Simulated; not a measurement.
U5+, configuration [Rn] 5f1 (the NIST ground configuration). Method: non-relativistic Kohn-Sham, LDA (Slater exchange, Perdew-Wang correlation), spin-unpolarised, spherical densities, point nucleus; relativity is left out, which matters for an element this heavy; computed with a radial shooting solver on a logarithmic mesh with Libxc functionals.

Unscreened Slater integrals over Kohn-Sham orbitals (hartree). Empty in this configuration: 6d.

\begin{tabular}{lr}
integral & value \\ \hline
F0(5f,5f) & 0.77127 \\
F2(5f,5f) & 0.39334 \\
F4(5f,5f) & 0.25973 \\
F6(5f,5f) & 0.19167 \\
F0(5f,6p) & 0.59281 \\
F2(5f,6p) & 0.25706 \\
G2(5f,6p) & 0.14497 \\
G4(5f,6p) & 0.11274 \\
F0(5f,6s) & 0.63090 \\
G3(5f,6s) & 0.15548 \\
F0(5f,5d) & 0.87320 \\
F2(5f,5d) & 0.43024 \\
F4(5f,5d) & 0.28152 \\
G1(5f,5d) & 0.52081 \\
G3(5f,5d) & 0.32399 \\
G5(5f,5d) & 0.23194 \\
F0(5f,6d) & 0.50407 \\
F2(5f,6d) & 0.18417 \\
F4(5f,6d) & 0.10110 \\
G1(5f,6d) & 0.086480 \\
G3(5f,6d) & 0.073436 \\
G5(5f,6d) & 0.058122 \\
F0(6p,6p) & 0.51838 \\
F2(6p,6p) & 0.28656 \\
F0(6p,6s) & 0.53954 \\
G1(6p,6s) & 0.37397 \\
F0(6p,5d) & 0.62865 \\
F2(6p,5d) & 0.21131 \\
G1(6p,5d) & 0.056624 \\
G3(6p,5d) & 0.056951 \\
F0(6p,6d) & 0.46022 \\
F2(6p,6d) & 0.24197 \\
G1(6p,6d) & 0.28690 \\
G3(6p,6d) & 0.18300 \\
F0(6s,6s) & 0.56468 \\
F0(6s,5d) & 0.67494 \\
G2(6s,5d) & 0.077639 \\
F0(6s,6d) & 0.47308 \\
G2(6s,6d) & 0.20098 \\
F0(5d,5d) & 1.0329 \\
F2(5d,5d) & 0.54928 \\
F4(5d,5d) & 0.37509 \\
F0(5d,6d) & 0.52614 \\
F2(5d,6d) & 0.14213 \\
F4(5d,6d) & 0.066075 \\
G0(5d,6d) & 0.027423 \\
G2(5d,6d) & 0.036492 \\
G4(5d,6d) & 0.031696 \\
F0(6d,6d) & 0.42157 \\
F2(6d,6d) & 0.23157 \\
F4(6d,6d) & 0.15898 \\
\end{tabular}

Derived for the open shells (J is the average intra-shell exchange parameter used in DFT+U). 5f: F4/F2 = 0.660, F6/F2 = 0.487, J = (286 F2 + 195 F4 + 250 F6)/6435 = 0.03280 hartree.

Timing: the calculation behind this needed 0.17 s of wall time on one thread (processor not recorded).
